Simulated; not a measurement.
Species: Pa. Configuration: [Rn] 5f2 6d1 7s2. Calculated with a radial shooting solver on a logarithmic mesh with Libxc functionals: Dirac Kohn-Sham, PBE, spin-unpolarised, spherical densities, point nucleus; open shells are shared between the two j in proportion to 2j + 1.

Unscreened Slater integrals over Kohn-Sham orbitals (eV). Large and small components are both included.

\begin{tabular}{lr}
integral & value \\ \hline
F0(5f7/2,5f7/2) & 15.297 \\
F2(5f7/2,5f7/2) & 7.2947 \\
F4(5f7/2,5f7/2) & 4.6600 \\
F6(5f7/2,5f7/2) & 3.3845 \\
F0(5f7/2,6d5/2) & 9.0247 \\
F2(5f7/2,6d5/2) & 3.0331 \\
F4(5f7/2,6d5/2) & 1.6609 \\
G1(5f7/2,6d5/2) & 2.2782 \\
G3(5f7/2,6d5/2) & 1.5436 \\
G5(5f7/2,6d5/2) & 1.1196 \\
F0(5f7/2,5f5/2) & 15.580 \\
F2(5f7/2,5f5/2) & 7.4508 \\
F4(5f7/2,5f5/2) & 4.7655 \\
G2(5f7/2,5f5/2) & 7.4436 \\
G4(5f7/2,5f5/2) & 4.7619 \\
G6(5f7/2,5f5/2) & 3.4607 \\
F0(5f7/2,6d3/2) & 9.5019 \\
F2(5f7/2,6d3/2) & 3.3509 \\
G3(5f7/2,6d3/2) & 1.7707 \\
G5(5f7/2,6d3/2) & 1.2824 \\
F0(6d5/2,6d5/2) & 7.2205 \\
F2(6d5/2,6d5/2) & 3.6458 \\
F4(6d5/2,6d5/2) & 2.3660 \\
F0(6d5/2,5f5/2) & 9.0885 \\
F2(6d5/2,5f5/2) & 2.9723 \\
F4(6d5/2,5f5/2) & 1.6073 \\
G1(6d5/2,5f5/2) & 2.1143 \\
G3(6d5/2,5f5/2) & 1.4556 \\
G5(6d5/2,5f5/2) & 1.0617 \\
F0(6d5/2,6d3/2) & 7.4497 \\
F2(6d5/2,6d3/2) & 3.7642 \\
G2(6d5/2,6d3/2) & 3.7554 \\
G4(6d5/2,6d3/2) & 2.4418 \\
F0(5f5/2,5f5/2) & 15.876 \\
F2(5f5/2,5f5/2) & 7.6201 \\
F4(5f5/2,5f5/2) & 4.8809 \\
F0(5f5/2,6d3/2) & 9.5753 \\
F2(5f5/2,6d3/2) & 3.2930 \\
G1(5f5/2,6d3/2) & 2.4581 \\
G3(5f5/2,6d3/2) & 1.6798 \\
F0(6d3/2,6d3/2) & 7.7022 \\
F2(6d3/2,6d3/2) & 3.9127 \\
\end{tabular}

Cost: the calculation behind this took 0.23 s of wall time on one thread (processor not recorded).
